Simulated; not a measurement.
Consider the ligand exchange at a Ga–N bond: `C[NH][GaH][SH]` + H–F → `[F][GaH][SH]` + CH₃NH₂.

Isolated molecules relaxed with PBE0-D4/def2-TZVP; ΔE leaves out vibrations. CCSD(T)/CBS adds triple-zeta CCSD(T) − MP2 to the extrapolated MP2 energy (def2 sets, frozen cores). This one scheme is used for every species. DFT in def2-TZVPP. HSE06 is defined as in plane-wave codes. For Ga outer-core shells are correlated without core-valence functions, which leaves a few kJ/mol of doubt a bond. Scalar relativity is left out up to krypton. One conformer a species, not always the lowest.

`C[NH][GaH][SH]`:

Z-matrix (Å, degrees):
```
C
N 1 1.444
H 1 1.097 2 112.4
H 1 1.097 2 112.3 3 -121.7
H 1 1.093 2 109.9 3 119.2
Ga 2 1.811 1 126.6 3 -118.9
H 2 1.007 1 113.5 3 61.0
S 6 2.206 2 118.0 1 179.9
H 6 1.554 2 121.1 1 -0.0
H 8 1.343 6 94.6 2 -0.0
```

H–F:

```xyz
2

F     0.248    0.375    0.096
H    -0.248   -0.375   -0.096
```

`[F][GaH][SH]`:

Z-matrix (Å, degrees):
```
Ga
F 1 1.756
S 1 2.183 2 113.1
H 1 1.547 2 118.7 3 180.0
H 3 1.345 1 92.1 2 -0.0
```

CH₃NH₂:

```xyz
7

C    -0.002   -0.567    0.031
N    -0.145    0.832   -0.334
H     0.487   -0.754    0.998
H     0.574   -1.086   -0.739
H    -0.989   -1.036    0.060
H     0.760    1.283   -0.378
H    -0.685    1.329    0.362
```

```json
{"level": "PBE-D4", "ΔE (kcal/mol)": "-11.8", "difference from CCSD(T)/CBS": "-2.3"}
{"level": "PBE0-D4", "ΔE (kcal/mol)": "-11.5", "difference from CCSD(T)/CBS": "-2.0"}
{"level": "CAM-B3LYP-D4", "ΔE (kcal/mol)": "-13.2", "difference from CCSD(T)/CBS": "-3.7"}
{"level": "ωB97X-V", "ΔE (kcal/mol)": "-13.4", "difference from CCSD(T)/CBS": "-3.9"}
{"level": "B2PLYP", "ΔE (kcal/mol)": "-13.3", "difference from CCSD(T)/CBS": "-3.8"}
{"level": "PBE", "ΔE (kcal/mol)": "-13.3", "difference from CCSD(T)/CBS": "-3.8"}
{"level": "revPBE", "ΔE (kcal/mol)": "-14.3", "difference from CCSD(T)/CBS": "-4.8"}
{"level": "HSE06", "ΔE (kcal/mol)": "-12.7", "difference from CCSD(T)/CBS": "-3.2"}
{"level": "BHLYP", "ΔE (kcal/mol)": "-15.0", "difference from CCSD(T)/CBS": "-5.5"}
{"level": "CAM-B3LYP", "ΔE (kcal/mol)": "-14.5", "difference from CCSD(T)/CBS": "-5.0"}
{"level": "HF/def2-SVP", "ΔE (kcal/mol)": "-17.4", "difference from CCSD(T)/CBS": "-7.9"}
{"level": "CCSD/def2-SVP", "ΔE (kcal/mol)": "-14.3", "difference from CCSD(T)/CBS": "-4.8"}
{"level": "CCSD(T)/def2-SVP", "ΔE (kcal/mol)": "-13.7", "difference from CCSD(T)/CBS": "-4.2"}
{"level": "SCS-MP2/def2-TZVPP", "ΔE (kcal/mol)": "-11.4", "difference from CCSD(T)/CBS": "-1.9"}
{"level": "MP2/def2-QZVPP", "ΔE (kcal/mol)": "-9.1", "difference from CCSD(T)/CBS": "0.4"}
{"level": "SCS-MP2/def2-QZVPP", "ΔE (kcal/mol)": "-11.0", "difference from CCSD(T)/CBS": "-1.5"}
{"level": "CCSD(T)/CBS", "ΔE (kcal/mol)": "-9.5", "difference from CCSD(T)/CBS": "0"}
```

Largest T1 diagnostic among the species: 0.014.

In def2-TZVPP, CCSD(T) changes the Hartree–Fock value by +6.1 kcal/mol (the triples alone add +0.7 kcal/mol) and MP2 changes it by +7.0 kcal/mol. The D4 term adds +2.3 kcal/mol with B3LYP and +1.3 kcal/mol with PBE0; it sums over pairs of atoms, weighted by their polarisabilities, and B3LYP, whose exchange is more repulsive, gets the larger term. At CCSD(T), def2-SVP lies −4.2 kcal/mol from the extrapolated value and def2-TZVPP −1.1 kcal/mol.

B3LYP here is the variant with VWN-RPA as its local correlation; programs differ in this.

CCSD(T)/CBS has its own doubt, a few kJ/mol and more with outer-core shells, so smaller differences from it don't rank the levels.

Wall-clock times of runs on species here (2 to 10 atoms): PBE-D4/def2-TZVPP single point (4 runs), 0.2 to 3 s each on 2 to 4 threads; CCSD(T)/def2-SVP single point (4 runs), 0.15 to 6.5 s each on 2 to 4 threads; CAM-B3LYP-D4/def2-TZVPP single point (4 runs), 0.2 to 4.1 s each on 2 to 4 threads; CCSD(T)/def2-QZVPP single point (2 runs), 0.75 to 17 s each on 2 threads, plus one NVIDIA H100 GPU for one of the runs; PBE0-D4/def2-TZVP relaxation (4 runs), 0.76 to 23 s each on 2 to 4 threads; PBE0-D4/def2-TZVP vibrational analysis (4 runs), 1.2 s to 2.7 min each on 2 to 4 threads. The processor was Intel Xeon Platinum 8488C (where recorded). Some hosts and some GPUs were shared with other jobs. The program was a development build.
